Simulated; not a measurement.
Reaction (formal exchange of groups at a Ga–Se bond): `[CH3][Al]([OH])[Se][GaH2]` + `CCN` → `C[CH](N)[GaH2]` + `[CH3][Al]([OH])[SeH]`

Gas-phase electronic energies from the program, PBE0-D4/def2-TZVP geometries. CBS: MP2 limit from def2 TZ/QZ plus the TZ coupled-cluster correction, frozen cores. DFT in def2-TZVPP. B3LYP here is the variant with VWN-RPA as its local correlation; programs differ in this. For Ga, Se outer-core shells are correlated without core-valence functions, which leaves a few kJ/mol of doubt a bond. Scalar relativity is left out up to krypton. Each species was taken in one conformer, which may not be the lowest. Close contacts that the SMILES don't draw, and that count in the energies: Ga···O 2.10 Å in `[CH3][Al]([OH])[Se][GaH2]`; Ga···N 2.54 Å in `C[CH](N)[GaH2]`.

Q: Is it downhill or uphill in electronic energy at CCSD(T)/CBS, and by how much? (Best estimate.)

A: Computed: Uphill: ΔE = +1.90 eV.

Q: What do these levels give: revPBE-D4, r2SCAN0-D4, B2PLYP, B3LYP, BHLYP, CCSD(T)/def2-SVP? (An estimate is asked.)

A: The calculation gave: revPBE-D4 1.71, r2SCAN0-D4 2.02, B2PLYP 1.89, B3LYP 1.82, BHLYP 2.01, CCSD(T)/def2-SVP 2.07 eV.

Largest T1 diagnostic among the species: 0.014.

From PBE to PBE0 (25 % exact exchange), in def2-TZVPP and without D4, ΔE moves by +0.18 eV. Leaving LDA and LC-ωPBE aside and taking each functional with its dispersion term where it has one, the values, not all of them listed here, spread over 0.38 eV, from BLYP-D4 to BHLYP-D4. LDA lies +0.04 eV from PBE without D4.

Wall times of runs on species here (9 to 12 atoms): BLYP-D4/def2-TZVPP single point (4 runs), 0.95 to 7 s each on 2 to 4 threads, plus one NVIDIA H100 GPU for one of the runs; PBE0-D4/def2-TZVP vibrational analysis (4 runs), 47 s to 3.2 min each on 2 to 4 threads, plus one NVIDIA H100 GPU for 2 of the runs. The processor was AMD EPYC 7R13 (where recorded). Some hosts and some GPUs were shared, and the program was a development build.
